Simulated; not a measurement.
Program: an electronic-structure code.

input.yaml

```yaml
crystal:
  periodic: [false, false, false]
  atoms:
    - { symbol: C, position_ang: [-1.342211, 0.087674, 1.202629] }
    - { symbol: Si, position_ang: [0.180736, 0.331954, 0.09597] }
    - { symbol: "N", position_ang: [-0.058989, 1.63666, -1.124991] }
    - { symbol: C, position_ang: [0.719811, -1.285828, -0.79842] }
    - { symbol: Al, position_ang: [2.163646, -0.625066, 0.24892] }
    - { symbol: H, position_ang: [-2.251855, -0.07005, 0.605984] }
    - { symbol: H, position_ang: [-1.221279, -0.791001, 1.850352] }
    - { symbol: H, position_ang: [-1.522806, 0.953014, 1.855254] }
    - { symbol: H, position_ang: [-0.207471, 2.550623, -0.616254] }
    - { symbol: H, position_ang: [-0.993943, 1.490969, -1.596223] }
    - { symbol: H, position_ang: [0.760132, -1.25857, -1.893426] }
    - { symbol: H, position_ang: [0.206466, -2.203784, -0.486782] }
    - { symbol: H, position_ang: [3.588065, -0.851295, 0.671888] }
basis:
  gaussian: { orbitals: STO-3G }
hamiltonian:
  xc: b3lyp
  dispersion: d4
md:
  timestep: 1.0
  n_steps: 25
  ensemble: nve
  temperature: 300.0
  initial_velocities: maxwell_boltzmann
  seed: 247319
  masses: [{ species: H, mass: 3.016 }]
  friction: 0.01
```

Launched with:

```bash
$ dft run input.yaml --threads 1 --pin off --max-ram 2048MiB --backend cpu --events-out ev --progress --plain --runs-dir out
```

Task: What happens when this is run?

Result: The input was rejected before any iteration.

```
Error: invalid value for `md.friction`: only applies to ensemble: nvt_langevin or npt_langevin — drop it or switch ensemble
```

The B3LYP-D4/STO-3G dynamics run behind this (13 atoms in its input) lasted 0.03 s of wall time on one thread of Arm Neoverse V1. The host was shared, and the program was a development build.
